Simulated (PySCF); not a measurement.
Compound: C₂H₄Br₂OSi.
SMILES: `Br/C=C\O[SiH2]Br`

Torsions of this conformer, `[Br:1]/[CH:2]=[CH:3]\[O:4][SiH2:5][Br:6]`: C2–C3–O4–Si5 1°, C3–O4–Si5–Br6 178°.

The closed-shell ground state was solved at several levels (PySCF, density fitting, gas phase). Geometry: PBE0-D3(BJ)/def2-SVP, one conformer, isolated molecule. Relativistic effects, spin–orbit coupling among them, are left out although an element past zinc is present.

```csv
level,basis functions,total energy (Eh),HOMO (eV),LUMO (eV),gap (eV),dipole (D)
PBE0/aug-cc-pVDZ,204,-5590.7688,-7.01,-0.30,6.71,1.64
PBE/def2-SVPD,201,-5589.7819,-5.91,-1.22,4.69,1.56
LDA/pcSseg-1,177,-5581.6719,-6.03,-1.30,4.73,1.71
PBE0/pcSseg-1,177,-5590.2280,-7.05,-0.11,6.94,1.74
wB97X-D/pcSseg-1,177,-5591.1945,-8.88,1.69,10.57,1.75
mPW1PW91/pcSseg-1,177,-5591.4721,-7.09,-0.13,6.96,1.75
```

Question: Estimate the row for BHandHLYP/pcSseg-1, a basis of 177 functions; the other rows only guide the guess.

Answer: Total energy -5591.0005 Eh, HOMO -8.06 eV, LUMO 1.04 eV, gap 9.10 eV, dipole 1.84 D.

Question: Over all these levels, which gives the widest orbital gap and which the narrowest?

Answer: wB97X-D/pcSseg-1 (range-separated hybrid) has the widest, 10.57 eV, and PBE/def2-SVPD (GGA) the narrowest, 4.69 eV. Functional and basis both differ between the two, so the spread mixes both effects.

Question: In the pcSseg-1 basis, how does the gap go with the fixed share of exact exchange?

Answer: LDA (0 %) 4.73 eV; PBE0 (25 %) 6.94 eV; mPW1PW91 (25 %) 6.96 eV; BHandHLYP (50 %) 9.10 eV. Each rise in the share widens the gap here.

Question: How far do the dipole and the HOMO energy spread over the levels?

Answer: The dipole runs from 1.56 to 1.84 D (mean 1.71 D) and the HOMO from -8.88 to -5.91 eV.

wB97X-D is run here without its empirical dispersion term; that term would change no orbital, density or response property at a fixed geometry.

Wall time of the runs with 10 atoms in the input: LDA/pcSseg-1 NMR shielding, 21 s; BHandHLYP/pcSseg-1 NMR shielding, 21 s; mPW1PW91/pcSseg-1 NMR shielding, 21 s; PBE0/pcSseg-1 NMR shielding, 22 s; wB97X-D/pcSseg-1 NMR shielding, 31 s; TDDFT PBE0/aug-cc-pVDZ, 50 s; TDDFT PBE/def2-SVPD, 2 min. They ran on one thread of Arm Neoverse V1 or Arm Neoverse V2. The times give a sense of scale, and aren't a controlled comparison. The hosts were shared with other jobs.
